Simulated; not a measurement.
Isoelectronic series with 29 electrons, each ion in its NIST ground configuration. Calculated with a radial shooting solver on a logarithmic mesh with Libxc functionals: Dirac Kohn-Sham, PBE, spin-unpolarised, spherical densities, finite nucleus; Fermi nuclear charge, rms radius of each element as measured or else 0.836 A^(1/3) + 0.57 fm. Total energies (hartree) and mean radii <r> (bohr):

ion    configuration  E (hartree)   4s1/2   3d5/2   3d3/2   3p3/2
Cu     [Ar] 3d10 4s1  -1654.89433   2.936   1.053   1.040  0.7530
Rb8+   [Ar] 3d10 4s1  -2962.77069   1.247  0.5158  0.5124  0.5182
Rh16+  [Ar] 3d10 4s1  -4689.53768  0.8463  0.3624  0.3592  0.3879
Pm32+  [Ar] 3d10 4s1   -9465.6742  0.5184  0.2307  0.2270  0.2565
Tm40+  [Ar] 3d10 4s1  -12565.6772  0.4321  0.1955  0.1915  0.2187
Ir48+  [Ar] 3d10 4s1  -16188.6790  0.3683  0.1696  0.1653  0.1903
At56+  [Ar] 3d10 4s1  -20386.7697  0.3190  0.1497  0.1450  0.1680
Np64+  [Ar] 3d10 4s1  -25231.0964  0.2792  0.1340  0.1289  0.1501
Md72+  [Ar] 3d10 4s1  -30822.8289  0.2461  0.1211  0.1157  0.1353
Mt80+  [Ar] 3d10 4s1  -37309.7933  0.2178  0.1105  0.1047  0.1229

Estimate the row of I24+ ([Ar] 3d10 4s1).

Answer. E (hartree) -6849.96004; 4s1/2 0.6438; 3d5/2 0.2815; 3d3/2 0.2782; 3p3/2 0.3092.

Cost: 11 timed runs behind this needed 0.1 to 0.15 s of wall time each (median 0.12 s), on one thread (processor not recorded).
